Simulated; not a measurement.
All-electron atom: Se+ in [Ar] 3d10 4p3 4f2 (not the ground configuration). Calculated with a radial shooting solver on a logarithmic mesh with Libxc functionals: scalar-relativistic Kohn-Sham, PBE, spin-unpolarised, spherical densities, finite nucleus; Fermi nuclear charge, rms radius 4.14 fm.

Normalised radial functions P(r) = r R(r), r in bohr:

```
   r/bohr * 2s (the largest magnitude, 2.38, reaches the edge; | marks zero)
 0.001716                             |  *
 0.002326                             |  *
 0.003153                             |   *
 0.004273                             |     *
 0.005791                             |      *
 0.007848                             |        *
  0.01064                             |          *
  0.01441                             |           *
  0.01954                             |            *
  0.02648                             |            *
  0.03588                             |          *
  0.04863                             |    *
  0.06591                         *   |
  0.08932               *             |
   0.1211      *                      |
   0.1641  *                          |
   0.2206      *                      |
   0.2989              *              |
   0.4051                       *     |
   0.5491                           * |
   0.7442                             *
    1.009                             *
    1.367                             *
    1.852                             *
    2.511                             *
    3.402                             *
    4.611                             *
    6.249                             *
     8.47                             *
    11.48                             *
    15.56                             *
    21.08                             *
```

2s: eigenvalue -1637.2 eV, 1 radial node at r = 0.0589 bohr, <r> = 0.196 bohr, 90 % of the charge inside 0.303 bohr.

The calculation behind this took 0.09 s on one thread (processor not recorded).
